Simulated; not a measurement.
O III, 6 electrons, occupied as [He] 2s1 2p2 3d1 (not the ground configuration).

Calculated with a radial shooting solver on a logarithmic mesh with Libxc functionals: scalar-relativistic Kohn-Sham, LDA (Slater exchange, Perdew-Zunger correlation), spin-polarised, spherical densities, finite nucleus; open shells are filled with parallel spins first; Fermi nuclear charge, rms radius 2.6991 fm.

Energy parts (eV):
part                     energy
total                 -1931.456
kinetic                1928.384
electron-nucleus      -4332.355
Hartree                 652.120
exchange-correlation   -179.605

Orbitals (lengths in bohr, moments of r in powers of bohr):
| orbital | occ. | eigenvalue (eV) | <r> |
|---|---|---|---|
| 1s up | 1 | -571.6474 | 0.2005 |
| 1s down | 1 | -568.1150 | 0.1995 |
| 2s up | 1 | -71.2925 | 0.9828 |
| 2s down | 0 | -58.7012 | 1.026 |
| 2p up | 2 | -57.1280 | 0.9234 |
| 2p down | 0 | -44.7897 | 0.9761 |
| 3d up | 1 | -11.9550 | 3.040 |
| 3d down | 0 | -9.1982 | 3.753 |

The highest occupied level is 3d up at -11.955 eV. The configuration is held as typed, so some empty levels lie below it. Summed over all electrons, <r^2> = 14.15 bohr^2, which gives a Langevin (diamagnetic) susceptibility term of -11.2 x 10^-6 cm^3/mol. Spin moment in Bohr magnetons: 4. The density falls to 0.001 e/bohr^3 at r = 3.95 bohr. The spin density at the nucleus is 10.62 e/bohr^3 (1s -0.74, 2s 11.36). The electron density at the nucleus is 313.2 e/bohr^3 (large components only).

The calculation behind this took 0.05 s (wall time) on one thread (processor not recorded).
